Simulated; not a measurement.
# Nudged elastic band run: Cl$_{2}$GaH$_{5}$OSi

Input file:

```yaml
crystal:
  periodic: [false, false, false]
  atoms:
    - { symbol: Ga, position_ang: [-0.020508, -0.277991, 0.328208] }
    - { symbol: O, position_ang: [-0.211397, -1.272872, 1.815886] }
    - { symbol: H, position_ang: [-1.151161, -1.333909, 2.080667] }
    - { symbol: Cl, position_ang: [1.956398, -0.165635, -0.550065] }
    - { symbol: Cl, position_ang: [-1.74696, 0.410067, -0.805404] }
    - { symbol: Si, position_ang: [0.633742, 2.962996, 1.036083] }
    - { symbol: H, position_ang: [2.003366, 3.182805, 1.591913] }
    - { symbol: H, position_ang: [0.622161, 3.042158, -0.451747] }
    - { symbol: H, position_ang: [-0.358099, 3.909898, 1.635705] }
    - { symbol: H, position_ang: [0.202059, 1.570883, 1.457852] }
basis:
  gaussian: { orbitals: def2-SVP }
hamiltonian:
  xc: blyp
  dispersion: d4
neb:
  order_check: false
  images: 7
  f_tol: 0.03
  max_iterations: 60
  final_atoms:
    - { symbol: Ga, position_ang: [0.2352054, 0.62761838, 0.0309035] }
    - { symbol: O, position_ang: [-0.04194201, -0.43884564, 1.92535652] }
    - { symbol: H, position_ang: [-0.95529268, -0.76303818, 1.73066478] }
    - { symbol: Cl, position_ang: [1.75246621, -0.64565411, -0.91532218] }
    - { symbol: Cl, position_ang: [-1.85349242, -0.01588223, -0.47421478] }
    - { symbol: Si, position_ang: [0.66043945, 2.91678748, 0.66916926] }
    - { symbol: H, position_ang: [1.72445771, 2.9603753, 1.73074479] }
    - { symbol: H, position_ang: [1.12127412, 3.72051932, -0.50973158] }
    - { symbol: H, position_ang: [-0.58654407, 3.53817812, 1.23151844] }
    - { symbol: H, position_ang: [-0.1269707, 0.12834155, 2.72000926] }
  initial_path:
    images:
      - { positions_ang: [[-0.020508, -0.277991, 0.328208], [-0.211397, -1.272872, 1.815886], [-1.151161, -1.333909, 2.080667], [1.956398, -0.165635, -0.550065], [-1.74696, 0.410067, -0.805404], [0.633742, 2.962996, 1.036083], [2.003366, 3.182805, 1.591913], [0.622161, 3.042158, -0.451747], [-0.358099, 3.909898, 1.635705], [0.202059, 1.570883, 1.457852]] }
      - { positions_ang: [[-0.01166013, -0.20234137, 0.23653663], [-0.16215009, -0.96465397, 1.88700112], [-1.09526151, -1.0839033, 2.16456227], [1.95975432, -0.10832088, -0.69533385], [-1.78756866, 0.32085524, -0.90019887], [0.61451858, 2.83023628, 0.99491722], [1.91189749, 2.97491948, 1.65641314], [0.70838068, 3.10427009, -0.39777297], [-0.42672779, 3.68049761, 1.60330472], [0.21841809, 1.47684081, 1.5896686]] }
      - { positions_ang: [[-0.00281225, -0.12669174, 0.14486527], [-0.11290318, -0.65643593, 1.95811623], [-1.03936201, -0.8338976, 2.24845753], [1.96311065, -0.05100675, -0.8406027], [-1.82817732, 0.23164347, -0.99499375], [0.59529517, 2.69747657, 0.95375145], [1.82042898, 2.76703397, 1.72091328], [0.79460037, 3.16638218, -0.34379895], [-0.49535658, 3.45109722, 1.57090444], [0.23477717, 1.38279862, 1.7214852]] }
      - { positions_ang: [[0.00603562, -0.05104211, 0.0531939], [-0.06365627, -0.3482179, 2.02923135], [-0.98346252, -0.5838919, 2.3323528], [1.96646697, 0.00630737, -0.98587156], [-1.86878598, 0.14243171, -1.08978862], [0.57607175, 2.56471685, 0.91258567], [1.72896047, 2.55914845, 1.78541342], [0.88082005, 3.22849426, -0.28982492], [-0.56398536, 3.22169682, 1.53850416], [0.25113626, 1.28875643, 1.85330179]] }
      - { positions_ang: [[0.01488349, 0.02460752, -0.03847747], [-0.01440936, -0.03999986, 2.10034647], [-0.92756302, -0.3338862, 2.41624807], [1.9698233, 0.0636215, -1.13114041], [-1.90939464, 0.05321995, -1.1845835], [0.55684834, 2.43195714, 0.87141989], [1.63749196, 2.35126294, 1.84991357], [0.96703973, 3.29060635, -0.23585089], [-0.63261415, 2.99229643, 1.50610388], [0.26749534, 1.19471424, 1.98511839]] }
      - { positions_ang: [[0.06996397, 0.17536023, -0.02113222], [-0.02129252, -0.13971131, 2.05659898], [-0.93449544, -0.4411742, 2.24485224], [1.91548403, -0.1136974, -1.07718585], [-1.89541908, 0.0359444, -1.00699132], [0.58274612, 2.55316472, 0.82085723], [1.65923339, 2.50354103, 1.82012137], [1.00559833, 3.3980846, -0.30432106], [-0.62109663, 3.12876686, 1.43745752], [0.16887883, 0.92812107, 2.16884111]] }
      - { positions_ang: [[0.12504445, 0.32611295, -0.00378698], [-0.02817568, -0.23942275, 2.01285149], [-0.94142785, -0.54846219, 2.07345642], [1.86114476, -0.29101631, -1.0232313], [-1.88144353, 0.01866886, -0.82939914], [0.60864389, 2.67437231, 0.77029458], [1.68097483, 2.65581912, 1.79032918], [1.04415692, 3.50556284, -0.37279124], [-0.60957911, 3.26523728, 1.36881116], [0.07026232, 0.6615279, 2.35256383]] }
      - { positions_ang: [[0.18012492, 0.47686567, 0.01355826], [-0.03505884, -0.3391342, 1.969104], [-0.94836027, -0.65575018, 1.9020606], [1.80680548, -0.46833521, -0.96927674], [-1.86746797, 0.00139331, -0.65180696], [0.63454167, 2.7955799, 0.71973192], [1.70271627, 2.80809721, 1.76053698], [1.08271552, 3.61304108, -0.44126141], [-0.59806159, 3.4017077, 1.3001648], [-0.02835419, 0.39493472, 2.53628654]] }
      - { positions_ang: [[0.2352054, 0.62761838, 0.0309035], [-0.04194201, -0.43884564, 1.92535652], [-0.95529268, -0.76303818, 1.73066478], [1.75246621, -0.64565411, -0.91532218], [-1.85349242, -0.01588223, -0.47421478], [0.66043945, 2.91678748, 0.66916926], [1.72445771, 2.9603753, 1.73074479], [1.12127412, 3.72051932, -0.50973158], [-0.58654407, 3.53817812, 1.23151844], [-0.1269707, 0.12834155, 2.72000926]] }
```

Launched with:

```bash
$ dft run input.yaml --threads 4 --pin off --max-ram 5120MiB --backend cpu --events-out ev --progress --plain --runs-dir out
```

Output, in part (warnings, iteration lines, the closing report on the highest movable image, with atoms numbered from 0):

```
NEB end point (image 0): max|allowed force component| = 6.827e-3 eV/Å (the criterion of neb.relax_end_points is 1.000e-2)
NEB end point (image 8): max|allowed force component| = 7.014e-3 eV/Å (the criterion of neb.relax_end_points is 1.000e-2)
NEB iter   1: max|band force component| = 2.838e0 eV/Å  barrier→ = 2.6099 eV  barrier← = 2.9425 eV  Δτ_max = 0.2000 Å  (259 SCF iters)
NEB iter   2: max|band force component| = 2.204e0 eV/Å  barrier→ = 1.8870 eV  barrier← = 2.2196 eV  Δτ_max = 0.1949 Å  (234 SCF iters)
NEB iter   3: max|band force component| = 9.893e-1 eV/Å  barrier→ = 1.2767 eV  barrier← = 1.6092 eV  Δτ_max = 0.1966 Å  (211 SCF iters)
NEB iter   4: max|band force component| = 7.532e-1 eV/Å  barrier→ = 1.1635 eV  barrier← = 1.4960 eV  CI = image 4  Δτ_max = 0.0827 Å  (202 SCF iters)
NEB iter   5: max|band force component| = 2.664e-1 eV/Å  barrier→ = 1.2379 eV  barrier← = 1.5705 eV  CI = image 4  Δτ_max = 0.0626 Å  (201 SCF iters)
NEB iter   6: max|band force component| = 9.771e-2 eV/Å  barrier→ = 1.2238 eV  barrier← = 1.5564 eV  CI = image 4  Δτ_max = 0.0972 Å  (203 SCF iters)
NEB iter   7: max|band force component| = 7.785e-2 eV/Å  barrier→ = 1.2177 eV  barrier← = 1.5502 eV  CI = image 4  Δτ_max = 0.1281 Å  (203 SCF iters)
NEB iter   8: max|band force component| = 1.212e-1 eV/Å  barrier→ = 1.2140 eV  barrier← = 1.5466 eV  CI = image 4  Δτ_max = 0.0639 Å  (203 SCF iters)
NEB iter   9: max|band force component| = 1.213e-1 eV/Å  barrier→ = 1.2121 eV  barrier← = 1.5447 eV  CI = image 4  Δτ_max = 0.0318 Å  (206 SCF iters)
NEB iter  10: max|band force component| = 4.230e-2 eV/Å  barrier→ = 1.2117 eV  barrier← = 1.5443 eV  CI = image 4  Δτ_max = 0.0353 Å  (210 SCF iters)
NEB iter  11: max|band force component| = 3.068e-2 eV/Å  barrier→ = 1.2114 eV  barrier← = 1.5440 eV  CI = image 4  Δτ_max = 0.0386 Å  (204 SCF iters)
NEB iter  12: max|band force component| = 2.611e-2 eV/Å  barrier→ = 1.2113 eV  barrier← = 1.5439 eV  CI = image 4  Δτ_max = 0.0000 Å  (400 SCF iters)
Total energy: -87414.24504603 eV, -3212.4142539382 hartree
Atom 0 at     0.129448     0.186637     0.028680 Å, force     0.003909    -0.001295     0.001089 eV/Å
Atom 1 at    -0.020625    -0.381001     1.888920 Å, force     0.001460     0.003834    -0.002481 eV/Å
Atom 2 at    -0.942127    -0.598706     2.153810 Å, force    -0.000570    -0.000805    -0.000009 eV/Å
Atom 3 at     1.956282    -0.453960    -0.945938 Å, force    -0.000785     0.000571     0.001779 eV/Å
Atom 4 at    -1.788027     0.228055    -1.000869 Å, force    -0.002902    -0.001765    -0.002434 eV/Å
Atom 5 at     0.540990     2.642865     1.097788 Å, force     0.005605    -0.002263     0.004779 eV/Å
Atom 6 at     1.820802     2.947091     1.816017 Å, force    -0.004703    -0.001355    -0.004362 eV/Å
Atom 7 at     0.688832     3.077695    -0.334810 Å, force    -0.001003     0.001942    -0.000823 eV/Å
Atom 8 at    -0.605278     3.409515     1.688726 Å, force     0.001594     0.002145     0.001451 eV/Å
Atom 9 at     0.149305     0.970208     1.746775 Å, force    -0.002604    -0.001010     0.001012 eV/Å
Dipole moment:    -0.239708     0.129368     0.414553 e Å
```

It converged. A vibrational analysis at the climbing image gives one clearly imaginary mode, 1186i cm⁻¹: a first-order saddle point. The orbitals stay closed-shell, which can raise the energy where a bond breaks towards radicals; this wasn't checked here.

Final band (atoms are numbered from 1 in the order of the input):

```
image  path coordinate (Å)  energy (kJ/mol)  Si6–H10 (Å)  Ga1–Si6 (Å)  O2–H10 (Å)
    0                 0.00              0.0         1.52         3.38        2.90
    1                 0.53              1.2         1.52         3.37        2.73
    2                 1.06              8.6         1.51         3.29        2.41
    3                 1.59             47.2         1.55         3.00        1.92
    4                 2.12            116.9         1.84         2.71        1.37
    5                 2.72             29.6         2.35         2.49        1.01
    6                 3.32            -16.1         2.83         2.42        0.98
    7                 3.92            -31.1         3.31         2.41        0.98
    8                 4.52            -32.1         3.55         2.41        0.98
```

The run took 2.5 min on 4 threads of Arm Neoverse V1, on a shared host, peak memory 0.2 GiB.
